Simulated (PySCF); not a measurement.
Mean polarisability (bohr³) of eight silicon and germanium compounds: PBE beside PBE0, computed with PySCF for isolated molecules in the bases named; differences from unrounded values. The eight are the first of their class met in an unordered collection, after screening for sound electronic states; none was chosen by its value. Each molecule has one DFT geometry for both levels.

```tsv
molecule	basis	PBE0	PBE	difference
CH₅Br₂NSi, SMILES C[Si](N)(Br)Br	def2-TZVP	82.2	85.3	3.1
C2H6ClNSi2, SMILES N#CC[Si@H]([SiH3])Cl	def2-TZVP	93.1	96.4	3.3
C₂H₈FNSi₂, SMILES N[SiH2]/C(=C\[SiH3])F	def2-TZVP	85.3	88.8	3.5
C₃H₉ClOSi, SMILES COC[Si@H](C)Cl	def2-TZVP	79.0	82.2	3.2
C₄H₁₀OSi, SMILES C[C@]1(CCO1)[SiH3]	def2-TZVP	77.5	80.7	3.2
C₂H₁₀O₂Si₂, SMILES CC([SiH2]O)[SiH2]O	def2-TZVP	81.2	84.8	3.6
C5H10Si, SMILES C=C[SiH2]/C=C/C	def2-TZVP	91.0	94.0	3.0
C3H9FSi, SMILES CC[Si@H](C)F	def2-TZVP	61.0	63.2	2.3
```

PBE lies below PBE0 in 0 and above it in 8 of the eight; the mean signed difference is 3.2 and the largest 3.6 bohr³.
